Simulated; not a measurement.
Task: Neutral nobelium, [Rn] 5f14 7s2. All-electron calculation, non-relativistic Kohn-Sham, r2SCAN, spin-polarised, spherical densities, point nucleus; meta-GGA in the generalised Kohn-Sham scheme. Program: a radial shooting solver on a logarithmic mesh with Libxc functionals. Every spin shell is full or empty, so the densities are truly spherical. Functionals are evaluated on that one density, not self-consistently. Rank these exchange functionals by their error against the exact value of the orbitals, and give that value: LDA, PBE, PW91, PW86, G96, APBE, revTPSS, MVS.

Result: Exact: -511.803 hartree. From best to worst, with 100 (|E| - |E exact|)/|E exact| (equal figures are ties): MVS +0.06, PW91 +0.07, APBE +0.23, PBE -0.30, PW86 -0.43, G96 +0.51, revTPSS -0.85, LDA -3.37.

Time and hardware: the calculation behind this took 0.34 s of wall time on one thread (processor not recorded).
